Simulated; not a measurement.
Calculated with an electronic-structure code (gas phase, PBE0-D4/def2-TZVP geometries, no zero-point term in ΔE). CBS: MP2 limit from def2 TZ/QZ plus the TZ coupled-cluster correction, frozen cores. def2 core potentials past Kr. For Te outer-core shells are correlated without core-valence functions, which leaves a few kJ/mol of doubt a bond. One conformer a species, not always the lowest.

Reaction (ligand exchange at the Si–C bond): `[SiH3]C(Cl)[TeH]` + `O=C[SiH](O)Cl` → `O=C[SiH](Cl)O[SiH3]` + `ClC[TeH]`

| level | ΔE (eV) |
| --- | --- |
| HF/def2-TZVPP | -1.38 |
| CCSD/def2-TZVPP | -1.10 |
| HF/def2-QZVPP | -1.39 |
| HF/CBS(def2) | -1.40 |

Question: What does CCSD(T)/CBS give? (Best estimate.)

Answer: The calculation gave: -1.02 eV. The listed levels differ from it by -0.36, -0.08, -0.37, -0.38 eV.

Largest T1 diagnostic among the species: 0.014.

In def2-TZVPP, CCSD(T) changes the Hartree–Fock value by +0.34 eV (the triples alone add +0.06 eV) and MP2 changes it by +0.37 eV. From PBE to PBE0 (25 % exact exchange), in def2-TZVPP and without D4, ΔE moves by −0.08 eV.

CCSD(T)/CBS has its own doubt, a few kJ/mol and more with outer-core shells, so smaller differences from it don't rank the levels.

Wall times of runs on species here (6 to 11 atoms): PBE0-D4/def2-TZVPP single point (4 runs), 2.5 to 5.5 s each; CCSD(T)/def2-TZVPP single point (4 runs), 51 s to 4 min each. They ran on 2 to 4 threads of various AMD EPYC, Arm Neoverse and Intel Xeon processors. The hosts were shared, and the program was a development build.
